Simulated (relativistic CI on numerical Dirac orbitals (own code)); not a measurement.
## Fl LXXVII: q coefficients and field-shift factors

These numbers are calculated, not measured: Dirac-Coulomb-Breit CI, KLI orbitals optimised for each configuration, derivatives by finite differences, unscaled Slater integrals, QED left out (own radial code, finite nucleus).

Configuration list (outside the closed core [Ar] 3d10): 4s2 4p6 4d2, 4s2 4p6 4d 4f, 4s2 4p5 4d3, 4s 4p6 4d2 4f, 4s2 4p6 4f 5s, 4s2 4p6 4f2, 4s 4p6 4f3, 4p6 4d4, 4p5 4d5. Double excitations out of closed p, d and f shells are left out; levels of such configurations are missing from the list, as are those of other unlisted configurations, and high levels can miss mixing partners.

With x = (α/α₀)² − 1 an excitation energy changes as ω = ω₀ + qx; K = 2q/ω₀ is the relative enhancement. Terms are leading LS components, so labels can repeat. The field-shift factor is F = δν/δ⟨r²⟩ for the transition from the lowest level.

Lowest level 4s2 4p6 4d2 3F_2.

| Level | ω₀ (cm⁻¹) | q (cm⁻¹) | K | F (GHz/fm²) |
| --- | --- | --- | --- | --- |
| 4s2 4p6 4d2 3P_0 | 137518 | 12480 | 0.182 | 8.55 |
| 4s2 4p6 4d2 3F_3 | 1402422 | 1.501e+06 | 2.14 | 499 |
| 4s2 4p6 4d2 3P_2 | 1461347 | 1.502e+06 | 2.06 | 504 |
| 4s2 4p6 4d2 3P_1 | 1487111 | 1.507e+06 | 2.03 | 507 |
| 4s2 4p6 4d2 1G_4 | 1488334 | 1.5e+06 | 2.02 | 506 |
| 4s2 4p5 4d3 3D°_2 | 2572461 | 279800 | 0.218 | 557 |
| 4s2 4p5 4d3 3P°_1 | 2622786 | 294900 | 0.225 | 573 |
| 4s2 4p5 4d3 3P°_0 | 2625891 | 279900 | 0.213 | 575 |
| 4s2 4p5 4d3 3F°_3 | 2642732 | 277400 | 0.21 | 554 |
| 4s2 4p6 4d2 3F_4 | 2852219 | 3.003e+06 | 2.11 | 1000 |
| 4s2 4p6 4d2 1D_2 | 2901395 | 3.008e+06 | 2.07 | 1010 |
| 4s2 4p6 4d2 1S_0 | 3031073 | 3.01e+06 | 1.99 | 1010 |
| 4s2 4p5 4d3 5F°_3 | 3903857 | 1.773e+06 | 0.908 | 1050 |
| 4s2 4p5 4d3 5S°_2 | 3944487 | 1.775e+06 | 0.9 | 1050 |
| 4s2 4p5 4d3 5G°_4 | 3946463 | 1.772e+06 | 0.898 | 1040 |
| 4s2 4p5 4d3 5D°_1 | 3986778 | 1.776e+06 | 0.891 | 1060 |
| 4s2 4p5 4d3 5D°_2 | 3986933 | 1.784e+06 | 0.895 | 1070 |
| 4s2 4p5 4d3 3G°_5 | 4001214 | 1.769e+06 | 0.884 | 1040 |
| 4s2 4p5 4d3 3H°_6 | 4003669 | 1.761e+06 | 0.88 | 1030 |
| 4s2 4p5 4d3 5D°_0 | 4004326 | 1.778e+06 | 0.888 | 1060 |
| 4s2 4p5 4d3 3F°_4 | 4006515 | 1.769e+06 | 0.883 | 1070 |
| 4s2 4p5 4d3 3G°_3 | 4008457 | 1.775e+06 | 0.885 | 1060 |
| 4s2 4p5 4d3 3G°_4 | 4056071 | 1.77e+06 | 0.873 | 1060 |

At this charge energies of transitions that change n are usually good to better than 1 %, and those within a shell (Δn = 0) to a few per cent.
